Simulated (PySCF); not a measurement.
Predicted microwave data (B3LYP/def2-SVPD in PySCF (dipole) on a GFN2-xTB geometry, gas phase) for one isomer of C6H8FP:

```
Rotational constants : A = 3096, B = 1158, C = 1060 MHz
Dipole components    : |μa| = 0.87 D, |μb| = 0.48 D, |μc| = 0.53 D
Inertial defect      : -123.02 u·Å²
κ                    : -0.90
```

Task: Which candidate fits, each taken in the one conformer that was computed?
A. `[pH]1c(c(C)cc1C)F`
B. `Cc1cp(C)cc1F`
C. `[CH2:1]=[CH:2][P:3]1[CH2:4][CH:5]=[C:6]([F:7])[CH2:8]1` with C1–C2–P3–C4 -134°, C2–P3–C4–C5 -80°, P3–C4–C5–C6 -13°, C5–C6–C8–P3 13°, C2–P3–C8–C6 80°
D. `[CH2:1]=[CH:2][C:3]1=[C:4]([F:5])[CH2:6][PH:7][CH2:8]1` with C1–C2–C3–C4 -176°, C3–C4–C6–P7 16°, C4–C6–P7–C8 -20°, C6–P7–C8–C3 20°, C2–C3–C8–P7 166°

Result: C. It is C=CP1CC=C(F)C1, a near-prolate asymmetric top, point group C1. The candidates at the same level (rigid rotor, commonest isotopes):

```csv
SMILES,A (MHz),B (MHz),C (MHz),μa (D),μb (D),μc (D),Δ (u·Å²),point group,rotor
C=CP1CC=C(F)C1,3096,1158,1060,0.87,0.48,0.53,-123.02,C1,near-prolate asymmetric top
Cc1cc(C)c(F)[pH]1,2720,1437,958.2,1.27,1.70,0.47,-10.15,–,asymmetric top
Cc1cp(C)cc1F,3010,1318,1033,0.80,1.14,0.93,-61.97,C1,asymmetric top
C=CC1=C(F)CPC1,2413,1433,923.9,0.03,0.66,0.06,-15.02,C1,asymmetric top
```

`Cc1cp(C)cc1F` has B 14 % too high; `Cc1cc(C)c(F)[pH]1` has B 24 % too high; `C=CC1=C(F)CPC1` has B 24 % too high. No structure here is proved a minimum.

Time and hardware: 4 timed runs behind this (TDDFT B3LYP/def2-SVPD; inputs of 16 atoms) needed 42 s to 2 min of wall time each, on one thread of Intel Xeon 6975P-C (where recorded). Some hosts were shared with other jobs.
